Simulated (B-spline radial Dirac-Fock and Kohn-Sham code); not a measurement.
**Core and valence levels of Tc⁵⁺**

System: the Tc⁵⁺ ion, [Kr] 4d2, inside a Watson sphere of charge -5 and radius 2.4 Å (a model of the Madelung potential; inside it an electron's potential energy is raised by 30.0 eV); nuclear rms radius 4.4112 fm (A = 97).

Model: Dirac-Fock ΔSCF + Breit + QED. Program: a radial finite-basis atomic code. Correlation and solid-state effects are left out. Energies are counted from the vacuum level.

All terms are in eV, carry their sign (relaxation lowers the binding energy) and add up to the binding energy; ⟨r⟩ is the mean radius of the orbital in the initial state.

| subshell | −ε (Koopmans) | relaxation | Breit | QED | binding energy | ⟨r⟩ (bohr) |
| --- | --- | --- | --- | --- | --- | --- |
| 1s | 21211.2 | -55.38 | -39.17 | -19.56 | 21097.1 | 0.034 |
| 2s | 3135.1 | -26.85 | -3.34 | -2.29 | 3102.6 | 0.149 |
| 2p1/2 | 2883.9 | -29.81 | -5.71 | 0.22 | 2848.6 | 0.127 |
| 2p3/2 | 2764.9 | -29.02 | -3.77 | -0.02 | 2732.1 | 0.132 |
| 3s | 609.3 | -8.27 | -0.42 | -0.43 | 600.2 | 0.412 |
| 3p1/2 | 511.4 | -8.53 | -0.77 | 0.04 | 502.1 | 0.407 |
| 3p3/2 | 490.7 | -8.24 | -0.44 | 0.00 | 482.1 | 0.417 |
| 3d3/2 | 318.4 | -9.27 | -0.17 | 0.04 | 309.0 | 0.396 |
| 3d5/2 | 314.5 | -9.14 | -0.03 | 0.03 | 305.4 | 0.399 |
| 4s | 122.3 | -1.29 | -0.06 | -0.07 | 120.9 | 1.039 |
| 4p1/2 | 89.46 | -1.17 | -0.10 | 0.01 | 88.19 | 1.113 |
| 4p3/2 | 86.12 | -1.11 | -0.05 | 0.00 | 84.96 | 1.137 |
| 4d | 41.62 | -0.62 | 0.01 | 0.01 | 41.01 | 1.383 |

For the deepest level, K (1s), the Breit terms make up -0.186 % of the binding energy, QED -0.093 % and orbital relaxation -0.263 %.

Values without a named source are computed, but for edge energies of neutral atoms, which are taken from tables.
